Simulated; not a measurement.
Task: Np, 93 electrons, occupied as [Hg] 5f4 6p5.5 6d1 7s2 7d0.5 (fractional occupations, a model configuration). Calculated with a radial shooting solver on a logarithmic mesh with Libxc functionals: Dirac Kohn-Sham, revPBE, spin-unpolarised, spherical densities, finite nucleus; open shells fill j = l - 1/2 first; Fermi nuclear charge, rms radius 5.7436 fm. Some entries of the table are withheld. Estimate them.

orbital,occ.,eigenvalue (eV),<r> (bohr),r(max) (bohr)
1s1/2,2,-118740.7,0.01344,0.007972
2s1/2,2,-22272.64,0.05562,0.04778
2p1/2,2,-21507.55,0.04494,0.03397
2p3/2,4,-17469.12,0.05531,0.04303
3s1/2,2,(1),0.1448,0.1349
3p1/2,2,-5292.288,0.1359,0.1247
3p3/2,4,-4359.185,0.1546,0.1427
3d3/2,4,-3793.471,0.1332,0.1097
3d5/2,6,-3605.213,0.1387,0.1144
4s1/2,2,-1450.865,0.3146,0.3001
4p1/2,2,-1290.129,0.3126,0.2958
4p3/2,4,-1045.550,0.3493,0.3305
4d3/2,4,-787.9780,0.3456,0.3181
4d5/2,6,-743.1227,0.3566,0.3280
4f5/2,6,-404.4956,0.3448,(2)
4f7/2,8,-392.6969,0.3502,(3)
5s1/2,2,-326.8650,0.6540,0.6221
5p1/2,2,-263.8171,0.6793,0.6392
5p3/2,4,-205.2522,0.7583,0.7111
5d3/2,4,-112.4939,0.8468,0.7666
5d5/2,6,-103.7763,0.8747,0.7900
6s1/2,2,-52.7648,1.438,1.321
6p1/2,2,-34.3532,1.604,1.438
6p3/2,3.5,-24.6719,1.840,1.631
5f5/2,4,-7.8236,1.371,(4)
5f7/2,0,-6.8473,1.414,(5)
7s1/2,2,-6.1821,3.771,3.308
6d3/2,1,-4.9839,2.858,2.226
6d5/2,0,-4.3653,3.023,2.340
7p1/2,0,-3.0294,4.794,4.037
7p3/2,0,-2.2027,5.646,4.655
7d3/2,0.5,-0.4587,(6),14.76
7d5/2,0,-0.4498,(7),14.92

Result: 
(1) 3s1/2 eigenvalue (eV): -5645.536
(2) 4f5/2 r(max) (bohr): 0.2784
(3) 4f7/2 r(max) (bohr): 0.2828
(4) 5f5/2 r(max) (bohr): 1.010
(5) 5f7/2 r(max) (bohr): 1.030
(6) 7d3/2 <r> (bohr): 15.27
(7) 7d5/2 <r> (bohr): 15.51

Time and hardware: the run behind this took 0.47 s on one thread (processor not recorded).
